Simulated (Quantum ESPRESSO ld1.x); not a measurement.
Task: All-electron atom: Np28+ in [Kr] 4d10 4f14 5s2 5p3 (the NIST ground configuration). Calculated with ld1.x of Quantum ESPRESSO 7.5: Dirac Kohn-Sham, LDA (Slater exchange, Perdew-Zunger correlation), spin-unpolarised, spherical densities, point nucleus; open shells are shared between the two j in proportion to 2j + 1. Some entries of the table are withheld. Estimate them.

orbital,occ.,eigenvalue (eV),<r^2> (bohr^2),<1/r> (bohr^-1)
1s1/2,2,-119630,0.0002536,125.4
2s1/2,2,-23059.7,0.003730,31.77
2p1/2,2,-22272.8,0.002565,31.65
2p3/2,4,-18232.5,0.003728,23.08
3s1/2,2,-6397.94,0.02410,11.55
3p1/2,2,-6041.15,0.02162,(1)
3p3/2,4,-5105.09,0.02771,(2)
3d3/2,4,(3),0.02073,9.077
3d5/2,6,(4),0.02234,8.624
4s1/2,2,-2176.27,0.1103,4.984
4p1/2,2,-2014.83,0.1096,4.873
4p3/2,4,-1764.88,0.1358,4.094
4d3/2,4,-1508.62,0.1334,3.927
4d5/2,6,-1462.19,0.1413,3.770
4f5/2,6,-1125.24,0.1297,3.530
4f7/2,8,-1112.68,0.1333,3.472
5s1/2,2,-993.351,0.4135,2.402
5p1/2,1,-925.114,0.4333,(5)
5p3/2,2,-848.990,0.5108,(6)

Result: 
(1) 3p1/2 <1/r> (bohr^-1): 11.44
(2) 3p3/2 <1/r> (bohr^-1): 9.169
(3) 3d3/2 eigenvalue (eV): -4543.92
(4) 3d5/2 eigenvalue (eV): -4354.73
(5) 5p1/2 <1/r> (bohr^-1): 2.318
(6) 5p3/2 <1/r> (bohr^-1): 2.054

Run time: the calculation behind this took 1 s of wall time on one thread (processor not recorded).
